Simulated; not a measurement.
Co(C5H4SeMe)(CO)2 (C₈H₇CoO₂Se). Total charge 0; singlet. Geometry PBE-D4/def2-SVP.

```xyz
19

Co   -0.119    1.505   -0.433
C     0.069   -0.525   -0.120
Se    0.521   -1.827   -1.456
C     0.534   -3.372   -0.237
C    -1.271   -0.131    0.249
C    -1.141    0.855    1.266
C     0.273    1.026    1.579
C     1.019    0.165    0.738
H     0.802   -4.253   -0.852
H    -0.468   -3.525    0.207
H     1.291   -3.233    0.557
H    -2.194   -0.507   -0.204
H    -1.964    1.396    1.749
H     0.678    1.718    2.326
H     2.108    0.048    0.699
C    -0.508    3.189   -0.411
O    -0.772    4.322   -0.385
C     0.399    1.560   -2.080
O     0.744    1.591   -3.191
```

Single mean-field runs in def2-TZVP are fitted with def2-universal-jkfit. The restricted singlet is unstable towards broken spin symmetry in Hartree–Fock (as tested in another run); at LDA (SPW92)/def2-TZVP, PBE0-D4/def2-SVP, PBE0-D4/def2-TZVP, ωB97X-V/def2-TZVP and others this wasn't settled.

Task: Estimate the orbital energies around the gap (eV) with LDA (SPW92)/def2-TZVP, PBE0-D4/def2-SVP, PBE0-D4/def2-TZVP, ωB97X-V/def2-TZVP, ωB97M-V/def2-TZVP.

Result: 
| orbital | LDA (SPW92)/def2-TZVP | PBE0-D4/def2-SVP | PBE0-D4/def2-TZVP | ωB97X-V/def2-TZVP | ωB97M-V/def2-TZVP |
| --- | --- | --- | --- | --- | --- |
| HOMO−9 | -10.02 | -11.29 | -11.33 | -13.79 | -13.63 |
| HOMO−8 | -9.31 | -10.39 | -10.39 | -12.71 | -12.56 |
| HOMO−7 | -8.50 | -9.44 | -9.48 | -11.77 | -11.64 |
| HOMO−6 | -7.67 | -8.57 | -8.65 | -11.06 | -11.17 |
| HOMO−5 | -7.39 | -8.55 | -8.62 | -10.98 | -10.90 |
| HOMO−4 | -7.24 | -8.01 | -8.06 | -10.20 | -10.18 |
| HOMO−3 | -6.38 | -7.61 | -7.73 | -10.15 | -10.05 |
| HOMO−2 | -5.60 | -6.94 | -7.06 | -9.53 | -9.52 |
| HOMO−1 | -5.56 | -6.42 | -6.54 | -8.86 | -8.73 |
| HOMO | -5.42 | -6.12 | -6.23 | -8.36 | -8.31 |
| LUMO | -2.92 | -1.06 | -1.17 | 1.12 | 1.12 |
| LUMO+1 | -1.95 | -0.67 | -0.75 | 1.45 | 1.37 |
| LUMO+2 | -1.93 | -0.64 | -0.73 | 1.53 | 1.39 |
| LUMO+3 | -1.28 | 0.16 | -0.02 | 2.15 | 1.89 |
| LUMO+4 | -1.12 | 0.25 | 0.15 | 2.42 | 1.97 |
| LUMO+5 | -0.92 | 0.69 | 0.51 | 2.48 | 2.38 |

Cost: 5 timed runs behind this (inputs of 19 atoms) needed 3.2 to 7 s of wall time each (median 4.3 s), on one NVIDIA H100 GPU, with 2 threads of AMD EPYC 7R13. Among them: PBE0-D4/def2-SVP single point, 3.8 s; PBE0-D4/def2-TZVP single point, 4.3 s; wB97M-V/def2-TZVP single point, 7 s; wB97X-V/def2-TZVP single point, 7 s. Launch command: `dft run in.yaml --threads 2 --pin off --events-out ev --progress --plain --max-ram 22528MiB --backend cuda --devices 0, --max-vram 18GiB`. This isn't a like-for-like benchmark. The hosts and some GPUs were shared, and the program was a development build.
